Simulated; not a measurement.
Results of a calculation; reference values are marked as such.
Species: Si+. Configuration: [Ne] 3s2 3p1. Level of theory: non-relativistic Kohn-Sham, PBE, spin-polarised, spherical densities, point nucleus; open shells are filled with parallel spins first (a radial shooting solver on a logarithmic mesh with Libxc functionals).

Normalised radial functions P(r) = r R(r), r in bohr:

```
   r/bohr * 2p down, o 3s down (the largest magnitude, 1.31, reaches the edge; | marks zero, & curves that meet)
  0.01171                             * o
  0.01524                             * o
  0.01985                             |*o
  0.02585                             |* o
  0.03366                             | *o
  0.04383                             |  *o
  0.05707                             |   &
  0.07431                             |   o *
  0.09676                             |  o     *
    0.126                             |o          *
   0.1641                            o|                *
   0.2136                         o   |                    *
   0.2782                       o     |                        *
   0.3622                      o      |                          *
   0.4717                      o      |                         *
   0.6142                          o  |                      *
   0.7997                             | o              *
    1.033                             |        o*
    1.345                             |    *        o
    1.752                             | *             o
    2.281                             |*            o
     2.97                             *        o
    3.867                             *    o
    5.035                             * o
    6.557                             &
    8.538                             &
    11.12                             &
    14.48                             &
```

2p down: eigenvalue -104.97 eV, 0 radial nodes, <r> = 0.538 bohr, 90 % of the charge inside 0.903 bohr. 3s down: eigenvalue -18.344 eV, 2 radial nodes at r = 0.150, 0.719 bohr, <r> = 2.06 bohr, 90 % of the charge inside 3.11 bohr.

Time and hardware: the run behind this took 0.11 s of wall time on one thread (processor not recorded).
